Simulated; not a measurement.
All-electron atom: I I in [Kr] 4d10 5s1 5p5 5d1 (not the ground configuration). Calculated with a radial shooting solver on a logarithmic mesh with Libxc functionals: Dirac Kohn-Sham, PBEsol, spin-unpolarised, spherical densities, point nucleus; open shells are shared between the two j in proportion to 2j + 1.

Normalised radial functions P(r) = r R(r) (large component), r in bohr:

r	5p1/2	5d5/2
0.001312	0.0015	0.0000
0.001539	0.0019	0.0000
0.001806	0.0023	0.0000
0.002137	0.0029	0.0000
0.002508	0.0036	0.0000
0.002943	0.0045	0.0000
0.003481	0.0057	0.0000
0.004085	0.0072	0.0000
0.004794	0.0091	0.0000
0.005626	0.0115	0.0000
0.006655	0.0148	0.0001
0.00781	0.0188	0.0001
0.009165	0.0239	0.0002
0.01084	0.0306	0.0003
0.01272	0.0385	0.0004
0.01493	0.0482	0.0006
0.01766	0.0605	0.0010
0.02073	0.0742	0.0015
0.02432	0.0899	0.0023
0.02877	0.1078	0.0035
0.03376	0.1253	0.0053
0.03962	0.1417	0.0077
0.04687	0.1550	0.0112
0.055	0.1607	0.0159
0.06455	0.1558	0.0219
0.07635	0.1349	0.0299
0.0896	0.0971	0.0390
0.1051	0.0408	0.0492
0.1244	-0.0345	0.0599
0.146	-0.1131	0.0686
0.1713	-0.1842	0.0737
0.201	-0.2299	0.0727
0.2378	-0.2312	0.0625
0.279	-0.1755	0.0425
0.3275	-0.0653	0.0127
0.3874	0.0892	-0.0262
0.4546	0.2370	-0.0652
0.5335	0.3418	-0.0986
0.631	0.3631	-0.1194
0.7405	0.2786	-0.1192
0.869	0.1010	-0.0968
1.028	-0.1472	-0.0509
1.206	-0.3912	0.0092
1.416	-0.5939	0.0786
1.675	-0.7250	0.1539
1.965	-0.7566	0.2209
2.306	-0.7026	0.2775
2.728	-0.5793	0.3210
3.201	-0.4325	0.3455
3.757	-0.2895	0.3543
4.444	-0.1679	0.3508
5.215	-0.0881	0.3400
6.12	-0.0405	0.3262
7.182	-0.0161	0.3092
8.496	-0.0051	0.2820
9.97	-0.0014	0.2431
11.7	-0.0003	0.1928
13.84	0.0000	0.1373
16.24	0.0000	0.0905
19.06	0.0000	0.0537
22.55	0.0000	0.0270
26.46	0.0000	0.0120

5p1/2: eigenvalue -12.094 eV, 3 radial nodes at r = 0.116, 0.353, 0.933 bohr, <r> = 2.26 bohr, 90 % of the charge inside 3.34 bohr. 5d5/2: eigenvalue -0.584 eV, 2 radial nodes at r = 0.347, 1.18 bohr, <r> = 6.98 bohr, 90 % of the charge inside 12.0 bohr.

Time and hardware: the calculation behind this needed 0.24 s on one thread (processor not recorded).
